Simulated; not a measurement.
The gradient vanishes at this geometry of AsH4.

```xyz
5

As     0.0000     0.0000     0.0000
H      1.4791     0.0000    -0.4586
H      0.0000     1.4791     0.4586
H     -1.4791     0.0000    -0.4586
H      0.0000    -1.4791     0.4586
```
Charge 0, spin multiplicity 2.

### Question
Minimum or saddle, according to PBE-D3(BJ)/def2-TZVP, unrestricted as run?

### Answer
First-order saddle, 1136i cm⁻¹. Vibrational wavenumbers (cm⁻¹): 1136i, 866, 904, 904, 1217, 1722 (the lowest ones). The lowest imaginary mode moves mainly H2, H3, H4, H5. Stepping along it and relaxing lowers the energy by 19.3 kcal/mol: the bonds are kept, in a shape that is four-coordinate with largest angles of 174° and 95° (that point against this one: As–H 1.52/1.67 against 1.55 Å; sorted bond angles differing by up to 50°), and the point group is then C2v (minimum). The finite-difference Hessian keeps the D3 coordination weights fixed. At the final point <S²> = 0.76.
